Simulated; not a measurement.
The numbers below are computed, except where a source is named.
Q: Species: Ra10+. Configuration: [Xe] 4f14 5d10 (the NIST ground configuration). Level of theory: Dirac Kohn-Sham, PBEsol, spin-unpolarised, spherical densities, finite nucleus; Fermi nuclear charge, rms radius 5.7211 fm (a radial shooting solver on a logarithmic mesh with Libxc functionals). Some entries of the table are withheld. Estimate them.

| orbital | occ. | eigenvalue (eV) | <r^2> (bohr^2) |
|---|---|---|---|
| 1s1/2 | 2 | -104003.7 | 0.0002966 |
| 2s1/2 | 2 | -19206.59 | 0.004401 |
| 2p1/2 | 2 | -18513.98 | 0.003057 |
| 2p3/2 | 4 | -15440.39 | 0.004227 |
| 3s1/2 | 2 | -4864.471 | 0.02846 |
| 3p1/2 | 2 | (1) | (2) |
| 3p3/2 | 4 | (3) | (4) |
| 3d3/2 | 4 | -3329.480 | (5) |
| 3d5/2 | 6 | -3184.320 | (6) |
| 4s1/2 | 2 | -1293.671 | (7) |
| 4p1/2 | 2 | -1151.898 | (8) |
| 4p3/2 | 4 | -973.5566 | (9) |
| 4d3/2 | 4 | -743.7726 | 0.1645 |
| 4d5/2 | 6 | -710.6085 | 0.1739 |
| 4f5/2 | 6 | -409.7245 | 0.1741 |
| 4f7/2 | 8 | -401.4634 | 0.1790 |
| 5s1/2 | 2 | -372.5826 | 0.5940 |
| 5p1/2 | 2 | -319.4132 | 0.6523 |
| 5p3/2 | 4 | -279.4642 | 0.7896 |
| 5d3/2 | 4 | -200.8976 | 1.011 |
| 5d5/2 | 6 | -194.9143 | 1.066 |
| 6s1/2 | 0 | (10) | 2.411 |
| 6p1/2 | 0 | -132.1652 | 2.776 |
| 6p3/2 | 0 | -121.9551 | 3.228 |

A: 
(1) 3p1/2 eigenvalue (eV): -4546.608
(2) 3p1/2 <r^2> (bohr^2): 0.02566
(3) 3p3/2 eigenvalue (eV): -3847.008
(4) 3p3/2 <r^2> (bohr^2): 0.03186
(5) 3d3/2 <r^2> (bohr^2): 0.02405
(6) 3d5/2 <r^2> (bohr^2): 0.02571
(7) 4s1/2 <r^2> (bohr^2): 0.1335
(8) 4p1/2 <r^2> (bohr^2): 0.1339
(9) 4p3/2 <r^2> (bohr^2): 0.1628
(10) 6s1/2 eigenvalue (eV): -150.2557

Time and hardware: the calculation behind this needed 0.22 s on one thread (processor not recorded).
